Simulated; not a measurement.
Reactions of CH$_{7}$ClOSi$_{2}$, SMILES `CO[SiH2][SiH2]Cl`.

Calculated with an electronic-structure code (gas phase, PBE0-D4/def2-TZVP geometries, no zero-point term in ΔE). CBS: MP2 limit from def2 TZ/QZ plus the TZ coupled-cluster correction, frozen cores. This one scheme is used for every species, atoms too. Functionals use def2-TZVPP. B3LYP here is the variant with VWN-RPA as its local correlation; programs differ in this. No spin–orbit coupling; open shells (•) take unrestricted orbitals. Spin–orbit coupling would lower the free atoms: a little for C, Cl, O, Si. Each species was taken in one conformer, which may not be the lowest.

```csv
reaction,CCSD(T)/CBS(def2) (eV)
`CO[SiH2][SiH2]Cl` → `C[O]`• + `[SiH2][SiH2]Cl`•,?
`CO[SiH2][SiH2]Cl` → `[SiH3][SiH2]Cl` + `C=O`,1.94
`CO[SiH2][SiH2]Cl` + NH₃ → `N[SiH2][SiH2]Cl` + CH₃OH,0.44
`CO[SiH2][SiH2]Cl` + `[AlH3]` → `CO[SiH2][AlH2]` + `[SiH3]Cl`,-0.02
`CO[SiH2][SiH2]Cl` + H₂ → `CO[SiH2][SiH3]` + HCl,0.74
`CO[SiH2][SiH2]Cl` + `CO[SiH2]S[SiH2]O` → `CO[SiH2]S[SiH2]OC` + `O[SiH2][SiH2]Cl`,?
`CO[SiH2][SiH2]Cl` + `N[Si](O)(O)F` → `O[Si](O)(F)N[SiH2]Cl` + `CO[SiH3]`,-0.79
`CO[SiH2][SiH2]Cl` + `CCO` → `CCO[SiH2]OC` + `[SiH3]Cl`,?
`CO[SiH2][SiH2]Cl` → C• + Cl• + 7 H• + O• + 2 Si•,42.06
`CO[SiH2][SiH2]Cl` → `O[SiH2][SiH2]CCl`,0.77
```

Q: Fill in the missing values. (Estimate.)

A: The calculation gave: `CO[SiH2][SiH2]Cl` → `C[O]`• + `[SiH2][SiH2]Cl`•: +4.91 eV; `CO[SiH2][SiH2]Cl` + `CO[SiH2]S[SiH2]O` → `CO[SiH2]S[SiH2]OC` + `O[SiH2][SiH2]Cl`: +0.17 eV; `CO[SiH2][SiH2]Cl` + `CCO` → `CCO[SiH2]OC` + `[SiH3]Cl`: -1.26 eV.

Largest T1 diagnostic: 0.019, for `C[O]`•.

Wall-clock times of runs on species here (2 to 17 atoms): PBE0-D4/def2-TZVPP single point (23 runs), 0.05 to 5.5 s each on 2 to 4 threads, plus one NVIDIA H100 GPU for 4 of the runs; PBE0-D4/def2-TZVP vibrational analysis (20 runs), 0.15 s to 3.5 min each on 2 to 4 threads, plus one NVIDIA H100 GPU for one of the runs. They ran on various AMD EPYC, Arm Neoverse and Intel Xeon processors (where recorded). Some hosts and some GPUs were shared with other jobs. The program was a development build.
